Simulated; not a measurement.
Ar+, 17 electrons, occupied as [He] 2s2 2p5 3s2 3p6 (not the ground configuration). Method: Dirac Kohn-Sham, exchange-only PBE, spin-unpolarised, spherical densities, finite nucleus; open shells fill j = l - 1/2 first; Fermi nuclear charge, rms radius 3.4274 fm; computed with a radial shooting solver on a logarithmic mesh with Libxc functionals.

Radial electron density D(r) = 4 pi r^2 rho(r):

r (bohr),D(r) (e/bohr)
0.006425,1.660
0.007245,2.044
0.008168,2.509
0.00921,3.065
0.01038,3.728
0.01161,4.453
0.0131,5.356
0.01476,6.399
0.01665,7.587
0.01877,8.919
0.02116,10.38
0.02386,11.96
0.0269,13.61
0.03009,15.17
0.03393,16.79
0.03825,18.27
0.04313,19.52
0.04863,20.43
0.05483,20.90
0.06182,20.89
0.0697,20.36
0.07796,19.45
0.0879,18.14
0.09911,16.68
0.1117,15.31
0.126,14.31
0.1421,13.88
0.1602,14.16
0.1806,15.11
0.202,16.41
0.2278,17.89
0.2568,19.04
0.2895,19.41
0.3264,18.72
0.3681,16.93
0.415,14.27
0.4679,11.23
0.5233,8.558
0.5901,6.364
0.6653,5.152
0.7501,4.920
0.8458,5.387
0.9536,6.093
1.075,6.583
1.212,6.563
1.356,6.029
1.529,5.034
1.724,3.834
1.944,2.664
2.191,1.688
2.471,0.9743
2.786,0.5101
3.141,0.2402
3.513,0.1067
3.961,0.03920
4.466,0.01232
5.035,0.003249

D(r) has 3 maxima, at r = 0.0580, 0.285, 1.14 bohr, and minima at 0.144, 0.727 bohr, inside which lie 2.20, 9.29 electrons.

Cost: the calculation behind this took 0.08 s of wall time on one thread (processor not recorded).
